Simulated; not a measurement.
Polarisabilities and homonuclear dispersion coefficients (atomic units). Code: a radial shooting solver on a logarithmic mesh with Libxc functionals. Model: non-relativistic Kohn-Sham, LDA (Slater exchange, VWN5 correlation), spin-polarised, spherical densities, point nucleus; open shells are filled with parallel spins first (spin-orbit coupling, left out, can overturn this in heavy ions). Response by self-consistent Sternheimer equations with the Hartree and adiabatic LDA kernel. For heavy and open-shell atoms this level of theory can miss by tens of per cent. "Uncoupled" leaves out the induced potential. Quadrupole and octupole values are given only where no p, d or f shell is open. The Sternheimer factor gamma scales a distant field gradient at the nucleus by 1 - gamma.

species  configuration  alpha1 (bohr^3)  alpha1, uncoupled  alpha2 (bohr^5)  alpha3 (bohr^7)     C6     C8  Sternheimer gamma  recommended alpha1
Co+           [Ar] 3d8            10.21              13.60                -                -  36.38      -                  -                   -
Rh        [Kr] 4d8 5s1            59.08              95.86                -                -  517.5      -                  -           66 +/- 10
Zr        [Kr] 4d2 5s2            119.7              244.4                -                -   1646      -                  -          112 +/- 13
Tc        [Kr] 4d5 5s2            84.98              165.5                -                -  970.2      -                  -           79 +/- 10
Ti        [Ar] 3d2 4s2            97.91              186.9                -                -   1108      -                  -           87 +/- 10
C+        [He] 2s2 2p1            6.108              9.979                -                -  14.65      -                  -                   -
Ne                [Ne]            3.050              3.481            9.669            65.14  7.390  114.6              -10.3    2.6611 +/- 3e-05

Recommended values: Schwerdtfeger and Nagle, table of static dipole polarisabilities (2023 update), measured or computed.

Beside tabulated values, note that relativity, absent from the non-relativistic runs, is large for the heavy elements.

Time and hardware: 7 timed runs behind this took 0.25 to 1.4 s of wall time each (median 0.76 s), on one thread (processor not recorded).
